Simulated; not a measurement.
Values are calculated unless marked as measured or tabulated.
Ionisation ladder of potassium, from K I to K IX. Each ion is in the ground configuration listed by NIST, and IE = E(next ion) - E(this ion). Code: a radial shooting solver on a logarithmic mesh with Libxc functionals. Model: scalar-relativistic Kohn-Sham, PBE, spin-polarised, spherical densities, finite nucleus; open shells are filled with parallel spins first; Fermi nuclear charge, rms radius 3.4349 fm.

| species | configuration | E (hartree) | IE, Delta-SCF (eV) | IE, NIST (eV) | kind | error (eV) |
|---|---|---|---|---|---|---|
| K I | [Ar] 4s1 | -602.09154 | 4.467 | 4.341 | exp. | +0.126 |
| K II | [Ar] | -601.92737 | 31.629 | 31.625 | exp. | +0.004 |
| K III | [Ne] 3s2 3p5 | -600.76505 | 45.789 | 45.803 | semi-emp. | -0.014 |
| K IV | [Ne] 3s2 3p4 | -599.08234 | 60.670 | 60.92 | semi-emp. | -0.247 |
| K V | [Ne] 3s2 3p3 | -596.85276 | 81.980 | 82.7 | semi-emp. | -0.680 |
| K VI | [Ne] 3s2 3p2 | -593.84006 | 99.619 | 99.4 | semi-emp. | +0.179 |
| K VII | [Ne] 3s2 3p1 | -590.17915 | 117.66 | 117.6 | exp. | +0.1 |
| K VIII | [Ne] 3s2 | -585.85508 | 154.89 | 154.87 | semi-emp. | 0.0 |
| K IX | [Ne] 3s1 | -580.16280 | 176.91 | 175.82 | semi-emp. | +1.1 |

Reference values: NIST Atomic Spectra Database (exp. = measured, semi-emp. = semi-empirical, theory = theoretical value adopted there). Errors are taken from the NIST values before rounding. The ionisation energy per charge of the ion left behind rises most, in proportion, at K II ([Ar]), from 4.467 to 15.814 eV. Against the entries that are not theoretical the mean signed error is +0.3 % and the largest +2.9 %. Open shells are spherical and high-spin; term and fine-structure splittings are not resolved.

Cost: 10 timed runs behind this needed 0.09 to 4.3 s of wall time each (median 0.21 s), on one thread (processor not recorded).
